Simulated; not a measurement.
Results of a calculation; reference values are marked as such.
No11+, configuration [Rn] 5f5. Code: a radial shooting solver on a logarithmic mesh with Libxc functionals. Model: Dirac Kohn-Sham, BLYP, spin-unpolarised, spherical densities, point nucleus; open shells fill j = l - 1/2 first.

Unscreened Slater integrals over Kohn-Sham orbitals (eV). Large and small components are both included. Empty in this configuration: 5f7/2.

F0(6p3/2,6p3/2): 18.973
F2(6p3/2,6p3/2): 10.479
F0(6p3/2,5f5/2): 21.958
F2(6p3/2,5f5/2): 9.1684
G2(6p3/2,5f5/2): 4.1491
G4(6p3/2,5f5/2): 3.4359
F0(6p3/2,6p1/2): 20.030
G2(6p3/2,6p1/2): 10.066
F0(6p3/2,6s1/2): 20.482
G1(6p3/2,6s1/2): 12.028
F0(6p3/2,5f7/2): 21.877
F2(6p3/2,5f7/2): 9.2594
G2(6p3/2,5f7/2): 4.3315
G4(6p3/2,5f7/2): 3.5600
F0(5f5/2,5f5/2): 29.556
F2(5f5/2,5f5/2): 15.245
F4(5f5/2,5f5/2): 10.223
F0(5f5/2,6p1/2): 24.061
G2(5f5/2,6p1/2): 6.4969
F0(5f5/2,6s1/2): 25.068
G3(5f5/2,6s1/2): 6.5761
F0(5f5/2,5f7/2): 29.318
F2(5f5/2,5f7/2): 15.126
F4(5f5/2,5f7/2): 10.143
G2(5f5/2,5f7/2): 15.093
G4(5f5/2,5f7/2): 10.124
G6(5f5/2,5f7/2): 7.5442
F0(6p1/2,6p1/2): 21.422
F0(6p1/2,6s1/2): 22.030
G1(6p1/2,6s1/2): 15.345
F0(6p1/2,5f7/2): 23.953
G4(6p1/2,5f7/2): 5.2088
F0(6s1/2,6s1/2): 22.717
F0(6s1/2,5f7/2): 24.945
G3(6s1/2,5f7/2): 6.7649
F0(5f7/2,5f7/2): 29.087
F2(5f7/2,5f7/2): 15.019
F4(5f7/2,5f7/2): 10.073
F6(5f7/2,5f7/2): 7.5057

Run time: the run behind this needed 0.22 s (wall time) on one thread (processor not recorded).
